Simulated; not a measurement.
Relaxation of C2H10OSi3 (16 atoms, charge 0, multiplicity 1), to a largest force component of 0.015 eV/Å in at most 40 steps.

The calculation used an electronic-structure code, RKS B3LYP-D4/6-31G.

```xyz
16
Properties=species:S:1:pos:R:3
C -0.329 -2.476 0.224
C 0.160 -1.265 0.596
Si 1.713 -1.179 1.594
O -0.456 -0.066 0.357
Si -0.184 0.825 -1.022
Si -1.538 2.720 -1.073
H 0.119 -3.387 0.419
H -1.286 -2.438 -0.326
H 1.911 0.190 2.243
H 2.911 -1.463 0.751
H 1.698 -2.196 2.713
H -0.382 0.008 -2.204
H 1.199 1.260 -0.987
H -1.352 3.575 0.143
H -1.236 3.508 -2.275
H -2.971 2.362 -1.109
```

Question: Where does it end, and by what steps?

Answer: It converged. Limits of this set-up: no polarisation functions. After 35 steps the energy has fallen by 0.661 eV; H13 moved furthest, 2.11 Å.

| step | energy less start (eV) | largest force component (eV/Å) | accepted |
| --- | --- | --- | --- |
| 0 | 0.0000 | 3.444 | yes |
| 2 | -0.4418 | 0.330 | yes |
| 4 | -0.4869 | 0.418 | yes |
| 6 | -0.5180 | 0.051 | yes |
| 8 | -0.5291 | 0.129 | yes |
| 10 | -0.5405 | 0.270 | yes |
| 12 | -0.5540 | 0.077 | yes |
| 14 | -0.5632 | 0.354 | yes |
| 16 | -0.5851 | 0.237 | yes |
| 18 | -0.6036 | 0.218 | yes |
| 20 | -0.6161 | 0.191 | yes |
| 22 | -0.6372 | 0.160 | yes |
| 24 | -0.6456 | 0.153 | yes |
| 26 | -0.6509 | 0.246 | yes |
| 28 | -0.6584 | 0.047 | yes |
| 30 | -0.6592 | 0.023 | yes |
| 32 | -0.6606 | 0.032 | yes |
| 34 | -0.6608 | 0.037 | yes |
| 35 | -0.6612 | 0.010 | yes |

```xyz
16
Properties=species:S:1:pos:R:3
C 0.415 -2.288 -0.293
C 0.513 -1.199 0.484
Si 1.316 -1.147 2.214
O 0.038 0.069 0.144
Si -0.767 0.554 -1.348
Si -1.179 2.847 -1.018
H 0.808 -3.240 0.044
H -0.052 -2.280 -1.275
H 0.304 -0.718 3.234
H 2.451 -0.166 2.219
H 1.833 -2.514 2.563
H -2.026 -0.253 -1.536
H 0.135 0.277 -2.524
H 0.114 3.573 -0.789
H -1.847 3.417 -2.239
H -2.081 3.045 0.165
```

Whether the end is a true minimum wasn't checked by a vibrational analysis.

Run time: 4.6 min on 1 thread of Arm Neoverse V1 (shared host), peak memory 0.23 GiB.
